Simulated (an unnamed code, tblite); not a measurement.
Forces on trans-FeCl2(NCMe)4 (C₈H₁₂Cl₂FeN₄) at its PBE-D4/def2-SVP geometry. Total charge 0; quintet.

The xTB rows come from tblite. Single mean-field runs in def2-TZVP are fitted with def2-universal-jkfit. Another isomer (quintet) lies 0.72 eV lower at PBE0-D4/def2-TZVP; other spin states weren't run for this one.

GFN1-xTB (tblite), largest force 3.15 eV/Å:

```xyz
27
positions Å, forces eV/Å
C     0.009    2.703   -1.908   -0.050   -1.972    1.361
C     0.043    3.896   -2.738    0.012    0.312   -0.218
C    -0.011   -2.698    1.908    0.012    1.961   -1.380
C    -0.015   -3.885    2.747   -0.002   -0.310    0.221
C    -0.267    1.891    2.695    0.178   -1.350   -1.973
C    -0.374    2.712    3.890   -0.029    0.216    0.312
C     0.247   -1.896   -2.702   -0.208    1.357    1.965
C     0.369   -2.722   -3.892    0.032   -0.217   -0.312
Cl    2.306    0.114    0.134   -0.042   -0.003   -0.002
Cl   -2.340   -0.116   -0.143    0.046    0.003    0.001
Fe   -0.017   -0.001   -0.005   -0.002    0.001    0.000
N    -0.019    1.744   -1.240    0.055    2.579   -1.803
N    -0.008   -1.745    1.231   -0.002   -2.569    1.822
N    -0.180    1.228    1.736   -0.236    1.790    2.579
N     0.150   -1.231   -1.745    0.259   -1.796   -2.573
H     0.865    4.567   -2.416   -0.408   -0.375   -0.119
H    -0.915    4.448   -2.659    0.469   -0.314   -0.002
H     0.206    3.628   -3.801   -0.084    0.067    0.569
H     0.829   -4.553    2.477   -0.417    0.375    0.091
H    -0.963   -4.445    2.617    0.466    0.316    0.028
H     0.086   -3.609    3.816   -0.052   -0.072   -0.572
H     0.524    2.583    4.528   -0.438    0.027   -0.356
H    -1.269    2.425    4.477    0.446    0.102   -0.333
H    -0.461    3.785    3.621    0.050   -0.573    0.067
H     1.392   -2.643   -4.312   -0.506   -0.005    0.247
H    -0.356   -2.396   -4.665    0.355   -0.118    0.429
H     0.170   -3.786   -3.652    0.095    0.568   -0.054
```

GFN2-xTB (tblite), largest force 3.88 eV/Å:

```
C -0.039 -1.492 1.028
C 0.014 0.045 -0.021
C 0.010 1.484 -1.045
C -0.006 -0.042 0.026
C 0.136 -1.021 -1.494
C -0.002 0.020 0.046
C -0.158 1.026 1.488
C 0.010 -0.022 -0.044
Cl 0.382 0.019 0.023
Cl -0.382 -0.019 -0.022
Fe 0.008 0.000 0.003
N 0.033 3.173 -2.232
N 0.006 -3.168 2.246
N -0.294 2.223 3.171
N 0.312 -2.224 -3.168
H -0.410 -0.437 -0.088
H 0.471 -0.380 0.034
H -0.085 0.021 0.615
H -0.419 0.439 0.059
H 0.469 0.379 -0.008
H -0.050 -0.026 -0.618
H -0.435 -0.007 -0.420
H 0.453 0.071 -0.397
H 0.054 -0.619 0.020
H -0.515 0.031 0.310
H 0.349 -0.088 0.493
H 0.088 0.614 -0.007
```

PBE-D4/def2-TZVP (unnamed code), largest force 1.06 eV/Å:

```
C -0.027 -0.648 0.446
C 0.007 0.154 -0.106
C 0.006 0.643 -0.455
C -0.002 -0.152 0.108
C 0.060 -0.443 -0.648
C -0.014 0.105 0.153
C -0.069 0.445 0.646
C 0.016 -0.106 -0.153
Cl 0.137 0.005 0.009
Cl -0.134 -0.005 -0.009
Fe -0.001 0.001 0.000
N 0.025 0.868 -0.603
N -0.002 -0.863 0.613
N -0.079 0.599 0.868
N 0.089 -0.602 -0.866
H -0.213 -0.194 -0.069
H 0.247 -0.163 -0.007
H -0.043 0.050 0.291
H -0.218 0.193 0.056
H 0.244 0.164 0.019
H -0.026 -0.052 -0.293
H -0.230 0.020 -0.185
H 0.233 0.060 -0.172
H 0.025 -0.293 0.050
H -0.266 -0.007 0.129
H 0.186 -0.071 0.220
H 0.050 0.291 -0.042
```

Wall time with 27 atoms in the input: PBE-D4/def2-TZVP single point in the unnamed code, 4.3 s on one NVIDIA H100 GPU, with 2 threads of AMD EPYC 7R13. The time covers all that its run computed. The hosts and some GPUs were shared with other jobs. The unnamed code was a development build.
